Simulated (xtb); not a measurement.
Cl4F2Ga2, singlet, at a GFN2-xTB geometry (such geometries of metal compounds can be far from the true shape).

Here is a job for xtb.
```
$ xtb mol.xyz --gfn 2 --gbsa acetonitrile --json

# file mol.xyz
8

Ga     1.61342749     0.00143415     0.00081136
Ga    -1.61342749    -0.00143415    -0.00081136
F     -0.00110633     1.24695478    -0.00411769
Cl     2.33949676     0.00845802     1.93276290
Cl     2.34145082    -0.00429719    -1.93040894
F      0.00110633    -1.24695478     0.00411769
Cl    -2.34145082     0.00429719     1.93040894
Cl    -2.33949676    -0.00845802    -1.93276290
```

Problem. Give the total energy at the level xtb with GFN2-xTB with GBSA(acetonitrile).

Solution. -30.4991 Eh

Problem. Estimate the partial charges in atom order that GFN2-xTB with GBSA(acetonitrile) returns for this input.

Solution. Ga1 0.09, Ga2 0.09, F3 -0.24, Cl4 0.08, Cl5 0.08, F6 -0.24, Cl7 0.08, Cl8 0.08
